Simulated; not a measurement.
Results of a calculation; reference values are marked as such.
All-electron atom: Po XXX in [Ar] 3d10 4s2 4p5.5 4d10 4f9 5s0.5 (fractional occupations, a model configuration). Code: a radial shooting solver on a logarithmic mesh with Libxc functionals. Model: scalar-relativistic Kohn-Sham, LDA (Slater exchange, Perdew-Wang correlation), spin-polarised, spherical densities, finite nucleus; open shells are filled with parallel spins first (spin-orbit coupling, left out, can overturn this in heavy ions); Fermi nuclear charge, rms radius 5.5628 fm.

Local quantities along the radius. ELF = 1/(1 + alpha^2) is the electron localisation function; alpha = (tau - tau_W)/tau_unif compares the Pauli kinetic energy density with that of the uniform gas (summed over spins). tau is taken from the large components.

```
   r/bohr * ELF (the largest magnitude, 0.999, reaches the edge; | marks zero)
 0.001487 |                                                      *
 0.001703 |                                                      *
 0.001936 |                                                      *
   0.0022 |                                                      *
 0.002501 |                                                      *
 0.002865 |                                                      *
 0.003256 |                                                      *
 0.003701 |                                                      *
  0.00424 |                                                      *
 0.004819 |                                                      *
 0.005477 |                                                      *
 0.006275 |                                                     *
 0.007132 |                                                     *
 0.008106 |                                                    *
 0.009287 |                                                   *
  0.01056 |                                                 *
    0.012 |                                             *
  0.01374 |                                      *
  0.01562 |                              *
  0.01775 |                       *
  0.02034 |                  *
  0.02312 |                 *
  0.02628 |                    *
   0.0301 |                         *
  0.03421 |                                *
  0.03889 |                                     *
   0.0442 |                                        *
  0.05063 |                                       *
  0.05755 |                                    *
  0.06541 |                             *
  0.07494 |                     *
  0.08517 |                  *
   0.0968 |                     *
   0.1109 |                            *
    0.126 |                                   *
   0.1433 |                                      *
   0.1641 |                                    *
   0.1865 |                            *
    0.212 |                  *
   0.2429 |               *
   0.2761 |                      *
   0.3138 |                                *
   0.3595 |                                      *
   0.4086 |                                       *
   0.4643 |                                    *
    0.532 |                             *
   0.6046 |                   *
   0.6872 |         *
    0.781 |    *
   0.8948 | *
    1.017 |*
    1.156 |*
    1.324 *
    1.505 *
    1.711 *
```

On this mesh the ELF has minima near r = 0.023, 0.085, 0.24 bohr, which separate the shells, and maxima near 0.044 (0.74), 0.14 (0.71), 0.41 (0.73).

Timing: the run behind this took 0.24 s (wall time) on one thread (processor not recorded).
